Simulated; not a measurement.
Reactions of CH8BGeN, SMILES `BC[NH][GeH3]`.

Isolated molecules relaxed with PBE0-D4/def2-TZVP; ΔE leaves out vibrations. CCSD(T)/CBS is the MP2 limit (def2-TZVPP, def2-QZVPP) plus CCSD(T) − MP2 in def2-TZVPP, frozen cores. This one scheme is used for every species, atoms too. Open shells (•) are unrestricted, without spin–orbit coupling. Spin–orbit coupling would lower the free atoms: a little for B, C; clearly for Ge. Bonds to Ge are less sure, by a few kJ/mol each and by 10 to 20 or more in all where they break to atoms, as the def2 sets lack core-valence functions. Scalar relativity is left out up to krypton. Each species was taken in one conformer, which may not be the lowest. Close contacts that the SMILES don't draw, and that count in the energies: O···B 1.68 Å in `BCO`.

Task: Order these by ΔE at CCSD(T)/CBS, lowest first. (Estimate.)
A. `BC[NH][GeH3]` + `N=C=O` → `BN=C=O` + `C[NH][GeH3]`
B. `BC[NH][GeH3]` + H₂O → `BCO` + `[NH2][GeH3]`
C. `BC[NH][GeH3]` + H₂O → `OC[NH][GeH3]` + BH₃
D. `BC[NH][GeH3]` → `CN[BH][GeH3]`
E. `BC[NH][GeH3]` → B• + C• + Ge• + 8 H• + N•
F. `BC[NH][GeH3]` + `OCO` → `BCOCO` + `[NH2][GeH3]`
G. `BC[NH][GeH3]` + `[SiH3][SiH3]` → `[SiH3][GeH3]` + `BCN[SiH3]`
H. `BC[NH][GeH3]` + `CO[SiH2]S` → `B[SiH2]OC` + `SC[NH][GeH3]`

Result: D (-163.1 kJ/mol), A (-117.4 kJ/mol), G (-69.9 kJ/mol), F (-5.2 kJ/mol), B (+11.7 kJ/mol), C (+58.6 kJ/mol), H (+116.9 kJ/mol), E (+3901.3 kJ/mol).

Largest T1 diagnostic: 0.018, for `N=C=O`.

Wall-clock times of runs on species here (3 to 12 atoms): PBE0-D4/def2-TZVPP single point (18 runs), 0.2 to 4.2 s each on 2 to 4 threads; PBE0-D4/def2-TZVP vibrational analysis (13 runs), 0.8 s to 2.8 min each on 2 to 4 threads, plus one NVIDIA H100 GPU for one of the runs. They ran on various AMD EPYC, Arm Neoverse and Intel Xeon processors (where recorded). Some hosts and some GPUs were shared, so the times are rough. The program was a development build.
